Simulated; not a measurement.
Species: Re XVI. Configuration: [Kr] 4d10 4f12 5s2. Method: non-relativistic Kohn-Sham, PBE, spin-polarised, spherical densities, point nucleus; open shells are filled with parallel spins first (spin-orbit coupling, left out, can overturn this in heavy ions); relativity is left out, which matters for an element this heavy; computed with a radial shooting solver on a logarithmic mesh with Libxc functionals.

Normalised radial functions P(r) = r R(r), r in bohr:

r	4d down	4f down
0.001952	0.0001	0.0000
0.002218	0.0001	0.0000
0.002541	0.0002	0.0000
0.002911	0.0002	0.0000
0.003336	0.0003	0.0000
0.003791	0.0005	0.0000
0.004343	0.0007	0.0000
0.004976	0.0011	0.0000
0.005656	0.0016	0.0000
0.006479	0.0023	0.0000
0.007423	0.0034	0.0000
0.008505	0.0050	0.0000
0.009666	0.0072	0.0001
0.01107	0.0105	0.0001
0.01269	0.0151	0.0002
0.01442	0.0213	0.0004
0.01652	0.0304	0.0006
0.01893	0.0431	0.0010
0.02169	0.0606	0.0016
0.02465	0.0828	0.0025
0.02824	0.1141	0.0041
0.03235	0.1554	0.0065
0.03677	0.2052	0.0101
0.04212	0.2714	0.0159
0.04826	0.3524	0.0247
0.05529	0.4480	0.0380
0.06284	0.5491	0.0561
0.072	0.6629	0.0837
0.08249	0.7738	0.1227
0.09375	0.8629	0.1728
0.1074	0.9235	0.2434
0.1231	0.9279	0.3350
0.141	0.8548	0.4496
0.1602	0.7001	0.5781
0.1836	0.4384	0.7335
0.2103	0.0859	0.9009
0.239	-0.3033	1.0590
0.2739	-0.7338	1.2133
0.3138	-1.1257	1.3371
0.3595	-1.4224	1.4143
0.4086	-1.5758	1.4333
0.4681	-1.5892	1.3918
0.5363	-1.4614	1.2900
0.6095	-1.2462	1.1490
0.6983	-0.9655	0.9661
0.8	-0.6819	0.7669
0.9166	-0.4356	0.5703
1.042	-0.2581	0.4027
1.193	-0.1310	0.2553
1.367	-0.0577	0.1460
1.554	-0.0230	0.0773
1.78	-0.0072	0.0343
2.04	-0.0018	0.0129
2.337	-0.0004	0.0040
2.656	-0.0001	0.0011
3.043	0.0000	0.0002

4d down: eigenvalue -567.97 eV, 1 radial node at r = 0.217 bohr, <r> = 0.492 bohr, 90 % of the charge inside 0.731 bohr. 4f down: eigenvalue -357.91 eV, 0 radial nodes, <r> = 0.514 bohr, 90 % of the charge inside 0.813 bohr.

Run time: the calculation behind this took 0.19 s of wall time on one thread (processor not recorded).
